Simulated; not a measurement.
All-electron atom: K+ in [He] 2s2 2p5 3s2 3p6 4p1 (not the ground configuration). Method: scalar-relativistic Kohn-Sham, PBEsol, spin-polarised, spherical densities, point nucleus; open shells are filled with parallel spins first; computed with a radial shooting solver on a logarithmic mesh with Libxc functionals.

Local quantities along the radius. ELF = 1/(1 + alpha^2) is the electron localisation function; alpha = (tau - tau_W)/tau_unif compares the Pauli kinetic energy density with that of the uniform gas (summed over spins); r v_xc is r times the local exchange-correlation potential of spin up (hartree bohr); -r V(r) is the screened charge that the Kohn-Sham potential of spin up presents (atomic units); s = |grad rho|/(2 (3 pi^2)^(1/3) rho^(4/3)) is the reduced gradient. tau is taken from the large components.

r (bohr)    ELF    alpha    r v_xc  -r V(r)       s
0.004555  1.000  0.01215  -0.09134    18.76  0.4291
0.005219  1.000  0.01250   -0.1010    18.72  0.4275
0.005979  1.000  0.01294   -0.1119    18.68  0.4270
0.00685   1.000  0.01348   -0.1241    18.63  0.4278
0.007848  1.000  0.01414   -0.1379    18.57  0.4296
0.008991  1.000  0.01497   -0.1531    18.50  0.4328
0.0103    1.000  0.01599   -0.1700    18.43  0.4372
0.0118    1.000  0.01726   -0.1887    18.34  0.4431
0.01352   1.000  0.01886   -0.2091    18.24  0.4505
0.01549   1.000  0.02088   -0.2314    18.13  0.4597
0.01775   0.999  0.02349   -0.2554    18.00  0.4710
0.02033   0.999  0.02690   -0.2810    17.85  0.4846
0.0233    0.999  0.03144   -0.3081    17.69  0.5010
0.02669   0.999  0.03760   -0.3362    17.50  0.5206
0.03058   0.998  0.04618   -0.3649    17.29  0.5439
0.03503   0.997  0.05841   -0.3936    17.06  0.5716
0.04014   0.994  0.07640   -0.4214    16.80  0.6045
0.04598   0.989   0.1037   -0.4475    16.52  0.6430
0.05268   0.979   0.1464   -0.4707    16.20  0.6874
0.06036   0.956   0.2153   -0.4899    15.86  0.7369
0.06915   0.902   0.3287   -0.5044    15.48  0.7882
0.07922   0.790   0.5157   -0.5138    15.07  0.8333
0.09076   0.604   0.8101   -0.5187    14.63  0.8555
0.104     0.403    1.216   -0.5212    14.15  0.8295
0.1191    0.274    1.627   -0.5258    13.64  0.7325
0.1365    0.236    1.801   -0.5438    13.11  0.5757
0.1564    0.280    1.605   -0.5884    12.56  0.4197
0.1792    0.406    1.208   -0.6540    11.99  0.3268
0.2069    0.590   0.8342   -0.7260    11.36  0.3123
0.237     0.730   0.6075   -0.7870    10.74  0.3565
0.2716    0.810   0.4842   -0.8341    10.10  0.4363
0.3111    0.840   0.4361   -0.8601    9.449  0.5430
0.3565    0.825   0.4606   -0.8595    8.797  0.6769
0.4084    0.731   0.6068   -0.8292    8.142  0.8359
0.4679    0.480    1.042   -0.7717    7.482  0.9882
0.5361    0.194    2.038   -0.6999    6.816   1.011
0.6142    0.099    3.020   -0.6366    6.152  0.7317
0.7036    0.152    2.361   -0.7049    5.604  0.3390
0.8061    0.418    1.179   -0.7997    5.073  0.2018
0.9236    0.732   0.6049   -0.8813    4.543  0.2673
1.058     0.857   0.4088   -0.9460    4.040  0.4020
1.212     0.886   0.3588   -0.9709    3.574  0.5632
1.389     0.875   0.3785   -0.9511    3.158  0.7557
1.591     0.821   0.4664   -0.8883    2.797   1.002
1.823     0.675   0.6941   -0.7888    2.484   1.328
2.089     0.356    1.344   -0.6751    2.219   1.736
2.393     0.093    3.121   -0.5825    2.013   2.066
2.741     0.037    5.086   -0.4589    1.795   1.844
3.141     0.073    3.552   -0.5140    1.767   1.072
3.598     0.237    1.794   -0.6520    1.831  0.7737
4.123     0.407    1.207   -0.6939    1.809  0.9673
4.723     0.448    1.110   -0.6789    1.746   1.409
5.411     0.390    1.250   -0.5746    1.609   2.053
6.2       0.272    1.637   -0.4634    1.478   2.977
7.103     0.143    2.449   -0.4037    1.409   4.417
8.138     0.054    4.205   -0.3748    1.377   6.930
9.323     0.014    8.470   -0.3160    1.316   11.75
10.68     0.002    20.55   -0.2219    1.222   21.73
12.24     0.000    61.44   -0.1324    1.132   44.09

On this mesh the ELF has minima near r = 0.14, 0.61, 2.7 bohr, which separate the shells, and maxima near 0.31 (0.84), 1.2 (0.89), 4.7 (0.45).

The run behind this needed 0.18 s on one thread of Arm Neoverse N1. The host was shared with other jobs, which can slow a run.
